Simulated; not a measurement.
`[CH3][Ta]([OH])([F])=[S]` + H–F → `[CH3][Ta]([F])([F])=[S]` + H₂O at 700 K and 1 bar (ligand exchange at a Ta–O bond).

Computed with an electronic-structure code on PBE0-D4/def2-TZVP structures; ΔE is electronic, products minus reactants. CBS: MP2 limit from def2 TZ/QZ plus the TZ coupled-cluster correction, frozen cores. This one scheme is used for every species. Elements past krypton have def2 core potentials. For Ta outer-core shells are correlated without core-valence functions, which leaves a few kJ/mol of doubt a bond. Each species was taken in one conformer, which may not be the lowest.

```tsv
species	CCSD(T)/CBS energy (Eh)	H − E (kJ/mol)	S (J/(mol·K))
`[CH3][Ta]([OH])([F])=[S]`	-670.27620	217.1	494.5
H–F	-100.39570	45.2	198.5
`[CH3][Ta]([F])([F])=[S]`	-694.30024	181.0	476.8
H₂O	-76.37941	80.5	218.4
```

H − E and S are ideal-gas, rigid-rotor, harmonic terms from PBE0-D4/def2-TZVP, for one conformer and one mirror image of each species. 1 Eh = 2625.50 kJ/mol, R = 8.31446 J/(mol·K).

Question: By hand: ΔE, ΔH, ΔS and ΔG.

Answer: ΔE = (-694.30024) + (-76.37941) − (-670.27620) − (-100.39570) = -0.00775 Eh = -20.3 kJ/mol. Δ(H − E) = 181.0 + 80.5 − 217.1 − 45.2 = -0.8, so ΔH = -21.1 kJ/mol. ΔS = 476.8 + 218.4 − 494.5 − 198.5 = 2.2 J/(mol·K). ΔG = -21.1 − 700 × (2.2)/1000 = -22.6 kJ/mol.

Question: By hand: the equilibrium constant, and the temperature at which ΔG would vanish if ΔH and ΔS stayed fixed.

Answer: log₁₀ K = −ΔG/(RT ln 10) = 1.7. ΔH and −TΔS have one sign here, so there is no such temperature. One of them is within its doubt of zero, so this could turn.

The number of gas molecules stays the same, so ΔS is small and ΔH decides. A doubt of 5 kJ/mol in ΔE shifts log₁₀ K by 0.4 here. Other conformers and mirror images would add mixing entropy, several J/(mol·K) or more a flexible species. These are equilibria of isolated gas molecules and say nothing of rates. Largest T1 diagnostic: 0.020 (customary marks: 0.02 for closed shells, 0.045 for open ones).

Wall times of runs on species here (2 to 9 atoms): PBE0-D4/def2-TZVP relaxation (4 runs), 0.76 to 43 s each; PBE0-D4/def2-TZVP vibrational analysis (4 runs), 0.8 s to 16 min each. They ran on 2 to 4 threads of Arm Neoverse V2 (where recorded). Some hosts were shared with other jobs. The program was a development build.
